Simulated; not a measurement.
```yaml
crystal:
  periodic: [false, false, false]
  atoms:
    - {symbol: Mn, position_ang: [0.025237, -0.218810, 0.471283]}
    - {symbol: O, position_ang: [0.392741, -0.587531, 2.695994]}
    - {symbol: C, position_ang: [0.511983, -1.907918, 3.224452]}
    - {symbol: C, position_ang: [1.400159, 0.338105, 3.131029]}
    - {symbol: C, position_ang: [2.657181, 0.184640, 2.280001]}
    - {symbol: O, position_ang: [2.304170, 0.238127, 0.897675]}
    - {symbol: C, position_ang: [2.813525, 1.356539, 0.164105]}
    - {symbol: H, position_ang: [0.306791, -1.903693, 4.317719]}
    - {symbol: H, position_ang: [1.519800, -2.341845, 3.042032]}
    - {symbol: H, position_ang: [-0.228674, -2.530497, 2.692327]}
    - {symbol: H, position_ang: [0.959944, 1.343140, 2.981887]}
    - {symbol: H, position_ang: [1.624789, 0.187105, 4.210738]}
    - {symbol: H, position_ang: [3.387600, 0.980687, 2.541558]}
    - {symbol: H, position_ang: [3.150998, -0.795264, 2.467351]}
    - {symbol: H, position_ang: [3.925306, 1.364430, 0.191301]}
    - {symbol: H, position_ang: [2.409043, 2.314385, 0.553593]}
    - {symbol: H, position_ang: [2.470149, 1.222003, -0.878429]}
    - {symbol: O, position_ang: [-1.967885, -0.020044, -0.180824]}
    - {symbol: C, position_ang: [-2.456635, 1.024601, -0.713372]}
    - {symbol: C, position_ang: [-3.560800, 0.825985, -1.726898]}
    - {symbol: C, position_ang: [-1.996934, 2.352736, -0.445067]}
    - {symbol: C, position_ang: [-0.906314, 2.629617, 0.384809]}
    - {symbol: C, position_ang: [-0.505103, 4.095013, 0.629900]}
    - {symbol: F, position_ang: [-0.554140, 4.378411, 1.952381]}
    - {symbol: F, position_ang: [-1.289850, 4.986925, -0.011963]}
    - {symbol: F, position_ang: [0.773048, 4.308741, 0.221667]}
    - {symbol: O, position_ang: [-0.151941, 1.800960, 0.999081]}
    - {symbol: H, position_ang: [-4.189879, -0.036234, -1.434242]}
    - {symbol: H, position_ang: [-3.084691, 0.575122, -2.699261]}
    - {symbol: H, position_ang: [-4.184506, 1.728204, -1.870754]}
    - {symbol: H, position_ang: [-2.512177, 3.194680, -0.923063]}
    - {symbol: O, position_ang: [-0.048019, -2.287182, 0.239038]}
    - {symbol: C, position_ang: [-0.318230, -2.884710, -0.854854]}
    - {symbol: C, position_ang: [-0.828485, -4.304204, -0.734647]}
    - {symbol: C, position_ang: [-0.192449, -2.306507, -2.149897]}
    - {symbol: C, position_ang: [0.243120, -0.991703, -2.385967]}
    - {symbol: C, position_ang: [0.224447, -0.463441, -3.834340]}
    - {symbol: F, position_ang: [-0.794467, 0.425992, -3.978757]}
    - {symbol: F, position_ang: [0.047666, -1.433283, -4.760575]}
    - {symbol: F, position_ang: [1.370272, 0.182823, -4.125698]}
    - {symbol: O, position_ang: [0.620034, -0.121285, -1.539988]}
    - {symbol: H, position_ang: [-1.826445, -4.285284, -0.247819]}
    - {symbol: H, position_ang: [-0.158943, -4.882127, -0.066172]}
    - {symbol: H, position_ang: [-0.916159, -4.819926, -1.708518]}
    - {symbol: H, position_ang: [-0.465265, -2.917441, -3.018836]}
basis:
  gaussian: {orbitals: def2-mTZVP, fitting: {mean_field: def2-universal-jkfit}}
magnetization: {spin_polarized: true, initial_magnetization: 5}
hamiltonian: {xc: {name: PBE0-DH}}
accuracy: high
output: {forces: true}
```

```sh
$ dft run in.yaml --threads 2 --pin off --events-out ev --progress --plain --max-ram 31744MiB --backend cuda --devices 0, --max-vram 18GiB
```

Shortened log:

```
Functional definition: PBE0-DH
2562 factors; integrals over basis functions are off by at most 1.6e0 eV
mean field evaluation 1: about -74636.9912 eV, gradient 7.4e1 eV
mean field evaluation 2: about -74636.9872 eV, gradient 7.4e1 eV
mean field evaluation 4: about -74657.6673 eV, gradient 1.4e1 eV
mean field evaluation 8: about -74658.5163 eV, gradient 5.0e-1 eV
mean field evaluation 16: about -74658.5197 eV, gradient 7.1e-3 eV
mean field evaluation 32: about -74658.5197 eV, gradient 2.8e-6 eV
mean field -74658.51970012 eV, -2743.6499936172 hartree, gradient 9.2e-8 eV, S^2 8.754042; 0 other end points of the search recorded, 0 dependent functions left out
31 core orbitals not correlated: weight in the atoms' cores, before any rotation towards them, 1.000 or more for the frozen orbitals, at most 0.000 for the correlated occupied ones
reference -74658.51970384 eV, -2743.6499937538 hartree; 86, 81 occupied and 494, 499 virtual orbitals, 2562 factors
second order -152.09601111 eV of doubles, -0.00000000 eV of singles
Total energy: -74677.53170523 eV, -2744.3486719181 hartree
Atom 0 force     0.180831     0.031819     0.212909 eV/Å
Atom 1 force     0.378068    -0.061479     0.266084 eV/Å
Atom 2 force     0.059752    -0.306809     0.113523 eV/Å
Atom 3 force    -0.066177     0.143253     0.117170 eV/Å
Atom 4 force     0.279313    -0.065047     0.124883 eV/Å
Atom 5 force     0.175917     0.240437     0.274528 eV/Å
Atom 6 force     0.122287     0.226637    -0.184646 eV/Å
Atom 7 force     0.120953     0.041792    -0.716605 eV/Å
Atom 8 force    -0.638571     0.340369     0.100008 eV/Å
Atom 9 force     0.465847     0.415960     0.401541 eV/Å
Atom 10 force     0.293051    -0.673032     0.128068 eV/Å
Atom 11 force    -0.139664     0.062086    -0.681264 eV/Å
Atom 12 force    -0.471798    -0.452341    -0.200265 eV/Å
Atom 13 force    -0.332023     0.630922    -0.161407 eV/Å
Atom 14 force    -0.723105    -0.029518     0.017303 eV/Å
Atom 15 force     0.291047    -0.665735    -0.176224 eV/Å
Atom 16 force     0.256179     0.086386     0.699494 eV/Å
Atom 17 force    -0.731104     1.166185    -0.610948 eV/Å
Atom 18 force     0.393653    -0.547905     0.347469 eV/Å
Atom 19 force    -0.119930    -0.061480    -0.131181 eV/Å
Atom 20 force     0.297439     0.267232     0.190241 eV/Å
Atom 21 force    -0.164415    -0.837150    -0.060499 eV/Å
Atom 22 force     0.208164     0.403378     0.091569 eV/Å
Atom 23 force     0.033586    -0.109567    -0.970262 eV/Å
Atom 24 force     0.613073    -0.591828     0.511186 eV/Å
Atom 25 force    -1.010398    -0.084595     0.315880 eV/Å
Atom 26 force    -0.677918     1.065924    -0.558804 eV/Å
Atom 27 force     0.391138     0.547776    -0.143401 eV/Å
Atom 28 force    -0.289206     0.171694     0.601238 eV/Å
Atom 29 force     0.392611    -0.537644     0.119218 eV/Å
Atom 30 force     0.310318    -0.559333     0.288320 eV/Å
Atom 31 force    -0.276822    -0.809370    -1.160400 eV/Å
Atom 32 force     0.163611     0.462380     0.448658 eV/Å
Atom 33 force    -0.070249    -0.204931     0.097675 eV/Å
Atom 34 force     0.052727     0.234827    -0.195981 eV/Å
Atom 35 force    -0.010383    -0.056476     0.863341 eV/Å
Atom 36 force    -0.000199     0.254447    -0.383738 eV/Å
Atom 37 force     0.801331    -0.699676     0.020640 eV/Å
Atom 38 force     0.140769     0.768047     0.619477 eV/Å
Atom 39 force    -0.847570    -0.484625     0.106935 eV/Å
Atom 40 force    -0.320468    -0.842320    -1.141679 eV/Å
Atom 41 force     0.606928     0.033066    -0.321047 eV/Å
Atom 42 force    -0.375896     0.376020    -0.431849 eV/Å
Atom 43 force     0.071115     0.342667     0.580793 eV/Å
Atom 44 force     0.166186     0.367559     0.572049 eV/Å
Dipole moment:     0.293788    -0.822613     0.867359 e Å
```

Hardware: 2 threads of AMD EPYC 7R13 on a shared host and a share (18 GiB) of an NVIDIA H100 80GB HBM3. Wall time 88 s, peak host memory 8.8 GiB.

Correlated methods freeze 31 core orbitals; core or outer-core shells of Mn are correlated, in sets that lack core-valence functions.
